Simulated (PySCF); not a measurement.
C₂H₃BO. Atoms are numbered in the order given.

```xyz
7

B      0.5205     0.6713     0.0000
C      0.1146    -0.8046     0.0000
C     -0.1574    -1.9918     0.0000
H     -0.4050    -3.0375     0.0000
H      1.6913     0.9801     0.0000
O     -0.4431     1.6203     0.0000
H     -0.0871     2.5175     0.0000
```

Geometry optimised at B3LYP-D3(BJ)/def2-SVP. One conformer was computed; it need not be the lowest.

Computed with PBE0/def2-TZVPD (PySCF).

Mulliken values depend strongly on the basis, most of all with diffuse functions as here. ESP charges are fitted to the potential on shells at 1.4 to 2.0 van der Waals radii. Atomic charges (e):

```tsv
atom	meta-Löwdin	IAO	ESP fit	Mulliken
B1	0.20	0.26	0.41	0.14
C2	-0.12	-0.15	-0.06	-0.15
C3	-0.15	-0.18	-0.39	-0.13
H4	0.18	0.21	0.32	0.23
H5	-0.01	-0.01	-0.13	0.03
O6	-0.47	-0.51	-0.54	-0.43
H7	0.36	0.38	0.40	0.31
```
